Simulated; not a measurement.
Consider the formal hydrolysis of a Ge–C bond: `[CH3][GeH2][CH2]Cl` + H₂O → `[OH][GeH2][CH2]Cl` + CH₄.

Computed with an electronic-structure code on PBE0-D4/def2-TZVP structures; ΔE is electronic, products minus reactants. CCSD(T)/CBS is the MP2 limit (def2-TZVPP, def2-QZVPP) plus CCSD(T) − MP2 in def2-TZVPP, frozen cores. This one scheme is used for every species. Functionals use def2-TZVPP. For Ge outer-core shells are correlated without core-valence functions, which leaves a few kJ/mol of doubt a bond. Scalar relativity is left out up to krypton. Each species was taken in one conformer, which may not be the lowest.

`[CH3][GeH2][CH2]Cl`:

Cartesian coordinates in Å:
```
C -0.266 -0.718 1.449
Ge 0.823 0.027 0.017
C -0.338 0.555 -1.485
Cl -1.567 1.730 -0.944
H 0.353 -0.958 2.314
H -0.764 -1.628 1.112
H -1.023 0.008 1.748
H 1.829 -1.014 -0.518
H 1.588 1.276 0.488
H 0.233 1.025 -2.284
H -0.868 -0.305 -1.895
```

H₂O:

Z-matrix (Å, degrees):
```
O
H 1 0.960
H 1 0.960 2 105.1
```

`[OH][GeH2][CH2]Cl`:

Z-matrix (Å, degrees):
```
Ge
C 1 1.966
O 1 1.777 2 107.6
H 1 1.540 2 108.9 3 -120.2
H 1 1.535 2 111.8 3 114.9
Cl 2 1.785 1 108.5 3 56.1
H 2 1.089 1 111.2 3 -62.0
H 2 1.089 1 112.4 3 175.2
H 3 0.961 1 111.3 2 -52.7
```

CH₄:

Z-matrix (Å, degrees):
```
C
H 1 1.090
H 1 1.090 2 109.5
H 1 1.090 2 109.5 3 -120.0
H 1 1.090 2 109.5 3 120.0
```

```tsv
level	ΔE (eV)
ωB97X-V	-0.49
B2PLYP	-0.51
```

Question: What does CCSD(T)/CBS give? (Best estimate.)

Answer: the program gave: -0.41 eV. The listed levels differ from it by -0.08, -0.10 eV.

Largest T1 diagnostic among the species: 0.011.

In def2-TZVPP, CCSD(T) changes the Hartree–Fock value by +0.17 eV (the triples alone add +0.01 eV) and MP2 changes it by +0.17 eV. The D4 term adds +0.03 eV with B3LYP and +0.02 eV with PBE0; it sums over pairs of atoms, weighted by their polarisabilities, and B3LYP, whose exchange is more repulsive, gets the larger term.

B3LYP here is the variant with VWN-RPA as its local correlation; programs differ in this.

CCSD(T)/CBS has its own doubt, a few kJ/mol and more with outer-core shells, so smaller differences from it don't rank the levels.

Wall-clock times of runs on species here (3 to 11 atoms): PBE0-D4/def2-TZVPP single point (4 runs), 0.2 to 5.5 s each on 2 to 4 threads; PBE0-D4/def2-TZVP vibrational analysis (3 runs), 0.8 s to 2 min each on 2 to 4 threads; CCSD(T)/def2-QZVPP single point (2 runs), 1.4 to 4.8 s each on 2 threads; PBE0-D4/def2-TZVP relaxation (4 runs), 0.8 to 61 s each on 2 to 4 threads; MP2/def2-QZVPP single point (2 runs), 18 to 38 s each on 4 threads; CCSD(T)/def2-TZVPP single point (4 runs), 0.3 s to 3.2 min each on 2 to 4 threads. The processor was Arm Neoverse V1 (where recorded). Some hosts were shared, so the times are rough. The program was a development build.
